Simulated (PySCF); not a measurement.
## Heteronuclear NMR

Atom-mapped SMILES (the numbers label the heavy atoms): `[CH3:1][c:2]1[cH:3][n:4][p:5][c:6]([CH3:7])[cH:8]1` (H(Xn): hydrogen on atom n).

Theory: coordinates at the PBE0-D3(BJ)/def2-TZVP level, GIAO B97-2/pcSseg-2 shieldings, in PySCF 2.14.0 with density-fitted response routines (gas phase, non-relativistic Hamiltonian, single conformer, rapidly exchanging positions averaged).

Q: Where does ³¹P resonate?

A: 
```tsv
atoms	environment	σ (ppm)	δ (ppm)
P5	phosphorus bonded to C, N, in a 6-membered ring	40.8	259.8
```

Shieldings were converted by a linear fit to measured shifts: ³¹P: δ = 298.23 − 0.942σ (rms 13.4 ppm, 45 shifts, 16.3 ppm with the 1 outlier that the fit left out vs H3PO4, solution or neat liquid). Occasional misses reach two or three times the rms, and more in compound classes unlike the fitted ones.

On a 600 MHz spectrometer ³¹P resonates near 242.9 MHz, so 1 ppm is 242.9 Hz.

Q: Predict the ¹⁵N NMR data.

A: 
```tsv
atoms	environment	σ (ppm)	δ (ppm)
N4	pyridine-type ring nitrogen	-143.8	-17.4
```

Shieldings were converted by a linear fit to measured shifts: ¹⁵N (scatter 6.4 ppm rms vs CH3NO2, solution or neat liquid). Occasional misses reach two or three times the rms, and more in compound classes unlike the fitted ones.

On a 500 MHz spectrometer ¹⁵N resonates near 50.7 MHz, so 1 ppm is 50.7 Hz.

Timing: the B97-2/pcSseg-2 NMR shielding run behind this (16 atoms in its input) needed 2.5 min (wall time) on 2 threads of Intel Xeon at 2.5 GHz, with a peak memory of 2.7 GiB. The host was shared, so the time is rough.
